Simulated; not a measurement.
Values are calculated unless marked as measured or tabulated.
Species: U8+. Configuration: [Hg] 6p4.

Code: a radial shooting solver on a logarithmic mesh with Libxc functionals. Model: Dirac Kohn-Sham, PBE, spin-unpolarised, spherical densities, point nucleus; open shells fill j = l - 1/2 first.

Energy parts (hartree):
part                       energy
total                 -28069.2124
kinetic                34456.0064
electron-nucleus      -72179.9440
Hartree                10129.4708
exchange-correlation    -474.7457

Orbitals (lengths in bohr, moments of r in powers of bohr):
[
 {"orbital": "1s1/2", "occ.": "2", "eigenvalue (hartree)": "-4260.851", "<1/r>": "123.1", "small-component weight": "1.28e-01"},
 {"orbital": "2s1/2", "occ.": "2", "eigenvalue (hartree)": "-798.9741", "<1/r>": "31.09", "small-component weight": "3.01e-02"},
 {"orbital": "2p1/2", "occ.": "2", "eigenvalue (hartree)": "-770.3346", "<1/r>": "30.96", "small-component weight": "3.02e-02"},
 {"orbital": "2p3/2", "occ.": "4", "eigenvalue (hartree)": "-629.5962", "<1/r>": "22.79", "small-component weight": "2.55e-02"},
 {"orbital": "3s1/2", "occ.": "2", "eigenvalue (hartree)": "-204.6933", "<1/r>": "11.30", "small-component weight": "1.03e-02"},
 {"orbital": "3p1/2", "occ.": "2", "eigenvalue (hartree)": "-191.7280", "<1/r>": "11.19", "small-component weight": "1.03e-02"},
 {"orbital": "3p3/2", "occ.": "4", "eigenvalue (hartree)": "-159.2977", "<1/r>": "9.030", "small-component weight": "8.89e-03"},
 {"orbital": "3d3/2", "occ.": "4", "eigenvalue (hartree)": "-138.8636", "<1/r>": "8.933", "small-component weight": "8.79e-03"},
 {"orbital": "3d5/2", "occ.": "6", "eigenvalue (hartree)": "-132.2893", "<1/r>": "8.498", "small-component weight": "8.44e-03"},
 {"orbital": "4s1/2", "occ.": "2", "eigenvalue (hartree)": "-55.13247", "<1/r>": "4.843", "small-component weight": "3.74e-03"},
 {"orbital": "4p1/2", "occ.": "2", "eigenvalue (hartree)": "-49.30084", "<1/r>": "4.727", "small-component weight": "3.64e-03"},
 {"orbital": "4p3/2", "occ.": "4", "eigenvalue (hartree)": "-40.84028", "<1/r>": "3.984", "small-component weight": "3.11e-03"},
 {"orbital": "4d3/2", "occ.": "4", "eigenvalue (hartree)": "-31.58186", "<1/r>": "3.804", "small-component weight": "2.90e-03"},
 {"orbital": "4d5/2", "occ.": "6", "eigenvalue (hartree)": "-30.02638", "<1/r>": "3.651", "small-component weight": "2.77e-03"},
 {"orbital": "4f5/2", "occ.": "6", "eigenvalue (hartree)": "-17.86706", "<1/r>": "3.385", "small-component weight": "2.43e-03"},
 {"orbital": "4f7/2", "occ.": "8", "eigenvalue (hartree)": "-17.46136", "<1/r>": "3.328", "small-component weight": "2.38e-03"},
 {"orbital": "5s1/2", "occ.": "2", "eigenvalue (hartree)": "-15.29250", "<1/r>": "2.153", "small-component weight": "1.21e-03"},
 {"orbital": "5p1/2", "occ.": "2", "eigenvalue (hartree)": "-13.02412", "<1/r>": "2.042", "small-component weight": "1.12e-03"},
 {"orbital": "5p3/2", "occ.": "4", "eigenvalue (hartree)": "-10.99754", "<1/r>": "1.772", "small-component weight": "9.41e-04"},
 {"orbital": "5d3/2", "occ.": "4", "eigenvalue (hartree)": "-7.65769", "<1/r>": "1.563", "small-component weight": "7.60e-04"},
 {"orbital": "5d5/2", "occ.": "6", "eigenvalue (hartree)": "-7.34831", "<1/r>": "1.508", "small-component weight": "7.23e-04"},
 {"orbital": "5f5/2", "occ.": "0", "eigenvalue (hartree)": "-3.74462", "<1/r>": "1.112", "small-component weight": "4.18e-04"},
 {"orbital": "5f7/2", "occ.": "0", "eigenvalue (hartree)": "-3.69795", "<1/r>": "1.096", "small-component weight": "4.08e-04"},
 {"orbital": "6s1/2", "occ.": "2", "eigenvalue (hartree)": "-5.24940", "<1/r>": "0.9860", "small-component weight": "3.57e-04"},
 {"orbital": "6p1/2", "occ.": "2", "eigenvalue (hartree)": "-4.49533", "<1/r>": "0.9080", "small-component weight": "3.11e-04"},
 {"orbital": "6p3/2", "occ.": "2", "eigenvalue (hartree)": "-4.02883", "<1/r>": "0.8114", "small-component weight": "2.67e-04"},
 {"orbital": "7s1/2", "occ.": "0", "eigenvalue (hartree)": "-2.56984", "<1/r>": "0.5308", "small-component weight": "1.40e-04"}
]

The highest occupied level is 6p3/2 at -109.63 eV. Summed over all electrons, <r^2> = 32.96 bohr^2, which gives a Langevin (diamagnetic) susceptibility term of -26.1 x 10^-6 cm^3/mol. For comparison, the ionisation energy in NIST's Atomic Spectra Database is 116 eV (theoretical). In exact Kohn-Sham theory the highest level is minus the ionisation energy; the functional's error, spin-orbit coupling or QED terms that a run lacks, the filling of open shells and the uncertainty of a tabulated value can all part the two.

Beside tabulated values, note that spin-unpolarised runs miss the spin-polarisation part of the exchange energy of open shells.

The run behind this took 0.26 s on one thread (processor not recorded).
